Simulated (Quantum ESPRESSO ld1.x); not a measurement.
The curium ion Cm2+, configuration [Rn] 5f8. Method: Dirac Kohn-Sham, PBEsol, spin-unpolarised, spherical densities, point nucleus; open shells are shared between the two j in proportion to 2j + 1; speed of light set to 274.072 atomic units (2 times the physical value, a model run); computed with ld1.x of Quantum ESPRESSO 7.5.

Unscreened Slater integrals over Kohn-Sham orbitals (hartree). Large and small components are both included.

\begin{tabular}{lr}
integral & value \\ \hline
F0(5f7/2,5f7/2) & 0.77265 \\
F2(5f7/2,5f7/2) & 0.38088 \\
F4(5f7/2,5f7/2) & 0.24769 \\
F6(5f7/2,5f7/2) & 0.18150 \\
F0(5f7/2,5f5/2) & 0.77539 \\
F2(5f7/2,5f5/2) & 0.38236 \\
F4(5f7/2,5f5/2) & 0.24870 \\
G2(5f7/2,5f5/2) & 0.38226 \\
G4(5f7/2,5f5/2) & 0.24864 \\
G6(5f7/2,5f5/2) & 0.18222 \\
F0(5f7/2,6p3/2) & 0.57737 \\
F2(5f7/2,6p3/2) & 0.24132 \\
G2(5f7/2,6p3/2) & 0.14665 \\
G4(5f7/2,6p3/2) & 0.10944 \\
F0(5f7/2,6p1/2) & 0.59118 \\
G4(5f7/2,6p1/2) & 0.11759 \\
F0(5f7/2,6s1/2) & 0.64242 \\
G3(5f7/2,6s1/2) & 0.16743 \\
F0(5f5/2,5f5/2) & 0.77815 \\
F2(5f5/2,5f5/2) & 0.38388 \\
F4(5f5/2,5f5/2) & 0.24975 \\
F0(5f5/2,6p3/2) & 0.57840 \\
F2(5f5/2,6p3/2) & 0.24066 \\
G2(5f5/2,6p3/2) & 0.14494 \\
G4(5f5/2,6p3/2) & 0.10837 \\
F0(5f5/2,6p1/2) & 0.59229 \\
G2(5f5/2,6p1/2) & 0.15677 \\
F0(5f5/2,6s1/2) & 0.64385 \\
G3(5f5/2,6s1/2) & 0.16620 \\
F0(6p3/2,6p3/2) & 0.50119 \\
F2(6p3/2,6p3/2) & 0.27439 \\
F0(6p3/2,6p1/2) & 0.50888 \\
G2(6p3/2,6p1/2) & 0.27772 \\
F0(6p3/2,6s1/2) & 0.53572 \\
G1(6p3/2,6s1/2) & 0.35979 \\
F0(6p1/2,6p1/2) & 0.51705 \\
F0(6p1/2,6s1/2) & 0.54571 \\
G1(6p1/2,6s1/2) & 0.37480 \\
F0(6s1/2,6s1/2) & 0.58119 \\
\end{tabular}

Time and hardware: the run behind this took 0.99 s of wall time on one thread (processor not recorded).
